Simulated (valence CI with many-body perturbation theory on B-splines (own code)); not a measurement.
The numbers below are computed, except where a source is named.
Es27+: what the settings do

Method: relativistic CI+MBPT: four valence electrons over a frozen Dirac-Fock core [Xe] 4f14, radial functions for each j: 6 s, 6 p, 5 d, 5 f, 1 g, with the one-electron correlation potential Σ1 (screened to all orders), the two-electron term Σ2, the three-electron term Σ3, Breit, model QED; selected single and double excitations, second order for the rest, scaled by the run's own slope (own B-spline code, finite nucleus).

The last digits are not significant, and no measured levels were compared; by estimate large intervals hold to a few tenths of a per cent, small ones and those within an open d or f shell to about a per cent. Only levels of the ground parity were solved; by the run's estimate the other parity begins above the list, which can be wrong where configurations are misplaced.

The reference run has the lowest level (5d3/2^4) J=0 and an ionisation energy of 791.697 eV. Its largest variational space holds 8383 state functions.

Levels are named by their leading jj configuration (3d3/2^4 stands for four electrons in 3d with j = 3/2), which in mixed levels can hold well under half, so a name can repeat and another be missing. Letters in brackets count levels of one name in rising energy.

Changed runs:
A. three-electron term on → off
B. scale of Σ1 1 → 0.8
C. Breit term on → off; QED terms on → off
D. scale of Σ2 1 → -1 (bad on purpose)

Excitation energies of the reference run in cm⁻¹, and shifts in cm⁻¹:

```csv
Level,Reference,A,B,C,D
(5d3/2^3 5d5/2) J=1,122213,-340,-297,+1775,-873
(5d3/2^3 5d5/2) J=4,149419,+97,-299,+2012,+3159
(5d3/2^3 5d5/2) J=2,152754,+2.5,-311,+1941,+1361
(5d3/2^3 5d5/2) J=3,159592,+196,-307,+1936,+2977
(5d3/2^2 5d5/2^2) J=0 [a],263690,-6.1,-590,+3478,-3155
(5d3/2^2 5d5/2^2) J=2 [a],264483,-218,-581,+3476,-1111
(5d3/2^2 5d5/2^2) J=4 [a],271148,-231,-596,+3745,+927
(5d3/2^2 5d5/2^2) J=3 [a],273098,-17,-595,+3638,+903
(5d3/2^2 5d5/2^2) J=5,283574,+42,-595,+3844,+3993
(5d3/2^2 5d5/2^2) J=1,290845,+143,-598,+3596,-315
(5d3/2^2 5d5/2^2) J=6,291654,-47,-597,+4011,+5869
(5d3/2^2 5d5/2^2) J=3 [b],298316,+313,-592,+3664,+2516
Ionisation energy (eV),791.697,-0.0025,-0.479,+0.498,-3.173
```

Time and hardware: 5 timed runs behind this needed 37 to 39 s of wall time each (median 38 s), on one thread of Intel Xeon 6975P-C (Granite Rapids). The hosts were shared, so the times are rough.
